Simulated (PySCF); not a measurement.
Indirect couplings

Cartesian coordinates in Å; atom numbers follow the order of the lines, from 1:
```xyz
27

C    -3.086    0.669    1.224
C    -3.010    0.179   -0.226
C    -4.277   -0.542   -0.652
C    -1.785   -0.710   -0.385
O    -1.880   -1.914   -0.505
C    -0.468   -0.025   -0.359
C     0.670   -0.742   -0.420
C     2.042   -0.249   -0.412
C     2.366    1.118   -0.354
C     3.691    1.534   -0.347
C     4.725    0.595   -0.397
C     4.421   -0.764   -0.455
C     3.093   -1.179   -0.463
H    -2.171    1.195    1.535
H    -3.933    1.359    1.354
H    -3.232   -0.182    1.908
H    -2.848    1.062   -0.872
H    -5.157    0.105   -0.521
H    -4.226   -0.852   -1.706
H    -4.418   -1.453   -0.052
H    -0.460    1.067   -0.292
H     0.540   -1.829   -0.483
H     1.569    1.864   -0.316
H     3.925    2.601   -0.302
H     5.766    0.926   -0.391
H     5.224   -1.503   -0.495
H     2.854   -2.245   -0.509
```

Method: B3LYP/pcJ-1 (without the spin–dipole term)//PBE0-D3(BJ)/def2-SVP, PySCF 2.14.0 with density-fitted response routines; isolated molecule, single conformer, non-relativistic. Couplings are averaged over pairs made equivalent by symmetry, fast rotation or ring inversion, so a value needn't be that of the named pair in this geometry, while other rotamers aren't included; one pair stands for each set, and the list holds a selection of those of at least 1.5 Hz over up to four bonds, among pairs with at least one H atom (others weren't computed).

Isotopes: $^{13}$C, $^{1}$H.

```
    pair  bonds  J (Hz)
 C1, H14      1   134.3
 C2, H17      1       ?
 C6, H21      1   160.8
 C7, H22      1       ?
 C9, H23      1   165.8
C10, H24      1   167.8
C11, H25      1       ?
 C1, H17      2       ?
 C4, H21      2     6.4
 C6, H22      2    -2.5
C10, H25      2     1.6
C11, H24      2     1.6
 C4, H22      3     6.4
 C8, H21      3     5.5
 C8, H24      3     7.9
 C9, H22      3       ?
 C9, H25      3     8.2
C10, H26      3     8.2
C11, H23      3     8.2
H14, H17      3     7.7
H21, H22      3    16.8
H23, H24      3       ?
H24, H25      3       ?
 C8, H25      4       ?
 C9, H26      4    -1.5
H23, H27      4     1.6
```

Q: Estimate the withheld couplings, with signs.

A: 
- $^{1}J$(C2,H17) = 129.5 Hz (bond length 1.106 Å, sp3 carbon)
- $^{1}J$(C7,H22) = 164.0 Hz (bond length 1.097 Å, sp2 carbon)
- $^{1}J$(C11,H25) = 168.1 Hz (bond length 1.092 Å, sp2 carbon)
- $^{2}J$(C1,H17) = -4.1 Hz (mean over equivalent pairs that range from -5.9 to -2.3 Hz in this conformer)
- $^{3}J$(C9,H22) = 6.4 Hz (dihedral angle 179°)
- $^{3}J$(H23,H24) = 8.8 Hz (dihedral angle 0°)
- $^{3}J$(H24,H25) = 8.3 Hz (dihedral angle 0°)
- $^{4}J$(C8,H25) = -1.6 Hz

Run time: the B3LYP/pcJ-1 indirect spin-spin coupling run behind this (27 atoms in its input) took 95 s of wall time on 2 threads of AMD EPYC 9R45, with a peak memory of 4.2 GiB. The host was shared with other jobs.
